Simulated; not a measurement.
Reaction (formal exchange of groups at a Ge–Si bond): `O[SiH2][GeH2][OH]` + `C1=CN1` → `[OH][GeH2][C]1=CN1` + `O[SiH3]`

Computed with an electronic-structure code on PBE0-D4/def2-TZVP structures; ΔE is electronic, products minus reactants. CCSD(T)/CBS adds triple-zeta CCSD(T) − MP2 to the extrapolated MP2 energy (def2 sets, frozen cores). Functionals use def2-TZVPP. B3LYP here is the variant with VWN-RPA as its local correlation; programs differ in this. For Ge outer-core shells are correlated without core-valence functions, which leaves a few kJ/mol of doubt a bond. Scalar relativity is left out up to krypton. One conformer a species, not always the lowest.

```
             level  ΔE (kJ/mol)
           PBE0-D4         -6.8
               PBE         -3.6
            r2SCAN        -12.1
             B3LYP        -11.4
     HF/def2-TZVPP        -25.1
CCSD(T)/def2-TZVPP        -21.9
     HF/def2-QZVPP        -24.9
    MP2/def2-QZVPP        -26.1
```

Q: What does CCSD(T)/CBS give? (Estimate.)

A: The calculation gave: -16.3 kJ/mol. The listed levels differ from it by 9.5, 12.7, 4.2, 4.9, -8.8, -5.6, -8.6, -9.8 kJ/mol.

Largest T1 diagnostic among the species: 0.012.

From PBE to PBE0 (25 % exact exchange), in def2-TZVPP and without D4, ΔE moves by −3.1 kJ/mol.

CCSD(T)/CBS has its own doubt, a few kJ/mol and more with outer-core shells, so smaller differences from it don't rank the levels.

Wall times of runs on species here (6 to 10 atoms): PBE0-D4/def2-TZVPP single point (4 runs), 0.85 to 3.1 s each; MP2/def2-QZVPP single point (4 runs), 4.3 to 28 s each; PBE0-D4/def2-TZVP relaxation (4 runs), 6 to 46 s each; CCSD(T)/def2-TZVPP single point (4 runs), 5.5 s to 3.6 min each. They ran on 2 to 4 threads of Arm Neoverse V1 or Arm Neoverse V2 (where recorded). Some hosts were shared with other jobs. The program was a development build.
